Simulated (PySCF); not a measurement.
Unrelated species, one level of theory. The calculation used TDDFT PBE0/def2-SVPD, vertical, gas phase, core orbitals frozen in the response in PySCF 2.14.0, density-fitted response routines. Geometries: GFN2-xTB; one conformer of each isolated species. Triplets are in the Tamm–Dancoff approximation. Ions are computed without counter-ions or solvent.

Task: Rank by computed lowest singlet excitation energy, lowest first.
A. `C/N=C\C[NH3+]`
B. `C[SiH](C)C[SiH2]F`
C. `C=C[C+](CC)CCl`
D. `O(C(Cl)=C)/C=C/O[SiH3]`
E. `CCCOC(Cl)=C=S`
F. `C/C(F)=C(\C)CN`

Result: E (1.58 eV), C (4.37 eV), A (4.50 eV), D (5.19 eV), F (6.07 eV), B (7.41 eV).

```
              SMILES  S1 (eV)  gap (eV)  HOMO (eV)  T1 (eV)  f (S1)  α (au)    S1 mainly
       CCCOC(Cl)=C=S     1.58      3.30      -6.30     1.15   0.000   106.4   H→L (100%)
      C=C[C+](CC)CCl     4.37      5.10     -13.32     2.74   0.037    85.9  H-1→L (72%)
       C/N=C\C[NH3+]     4.50      6.13     -11.23     3.66   0.004    51.2  H→L+1 (98%)
C=C(Cl)O/C=C/O[SiH3]     5.19      6.23      -6.29     3.79   0.003   101.7  H→L+1 (86%)
      C/C(F)=C(\C)CN     6.07      7.12      -6.70     4.23   0.016    72.0  H-1→L (82%)
   C[SiH](C)C[SiH2]F     7.41      8.68      -8.52     7.02   0.063    88.3    H→L (94%)
```

H and L stand for HOMO and LUMO.

Timing: 6 timed runs behind this (TDDFT PBE0/def2-SVPD; inputs of 14 to 17 atoms) took 15 to 99 s of wall time each (median 76 s), on one thread of various AMD EPYC, Arm Neoverse and Intel Xeon processors (where recorded). Some hosts were shared with other jobs, which can slow a run.
